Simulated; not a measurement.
Consider the ligand exchange at a B–C bond: `FB(Cl)CCl` + H–F → `FB(F)Cl` + `CCl`.

Calculated with an electronic-structure code (gas phase, PBE0-D4/def2-TZVP geometries, no zero-point term in ΔE). CCSD(T)/CBS adds triple-zeta CCSD(T) − MP2 to the extrapolated MP2 energy (def2 sets, frozen cores). This one scheme is used for every species. Functionals use def2-TZVPP. One conformer a species, not always the lowest.

CCSD(T)/CBS gives -32.3 kcal/mol.

**Question.** Another level gave -35.2 kcal/mol. Which?
A. PBE0/def2-TZVPP
B. r2SCAN0/def2-TZVPP
C. MP2/def2-TZVPP
D. HF/def2-TZVPP

**Answer.** B. r2SCAN0 -35.2, PBE0 -33.9, HF/def2-TZVPP -39.6, MP2/def2-TZVPP -32.8 kcal/mol.

Largest T1 diagnostic among the species: 0.012.

From BLYP to BHLYP (50 % exact exchange), in def2-TZVPP and without D4, ΔE moves by −1.2 kcal/mol. At CCSD(T), def2-SVP lies −4.9 kcal/mol from the extrapolated value and def2-TZVPP −1.0 kcal/mol.

CCSD(T)/CBS has its own doubt, a few kJ/mol and more with outer-core shells, so smaller differences from it don't rank the levels.

Wall-clock times of runs on species here (2 to 7 atoms): CCSD(T)/def2-SVP single point (4 runs), 0.15 to 3.9 s each; PBE0-D4/def2-TZVP vibrational analysis (4 runs), 1.2 s to 2.5 min each. They ran on 2 threads of Arm Neoverse V1 (where recorded). Some hosts were shared with other jobs. The program was a development build.
